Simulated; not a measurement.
The gradient vanishes at this geometry of Cl2H2O2Si2 (drawn as Cl[Si]1(Cl)O[SiH2]O1) (point group C2v).

```xyz
8

Cl     2.5837     1.5010     0.0000
Si     1.1530     0.0000     0.0000
Cl     2.5837    -1.5010     0.0000
O     -0.0971    -1.1249     0.0000
Si    -1.3763     0.0000     0.0000
O     -0.0971     1.1249     0.0000
H     -2.3748    -1.1279     0.0000
H     -2.3748     1.1279     0.0000
```
Charge 0, spin multiplicity 1.

### Question
Is this stationary point a minimum or a saddle point for PBE0/def2-TZVP, restricted? Give the evidence from the Hessian.

### Answer
Saddle of order 2, 767i, 180i cm⁻¹. Modes (cm⁻¹): 767i, 180i, 142, 225, 252, 399 (the lowest ones). The lowest imaginary mode moves mainly H7, H8. Stepping along it and relaxing lowers the energy by 95.8 kcal/mol: the bonds are kept (that point against this one: Cl–Si 2.02 against 2.07 Å; sorted bond angles differing by up to 61°), and the point group is then C2v (minimum).
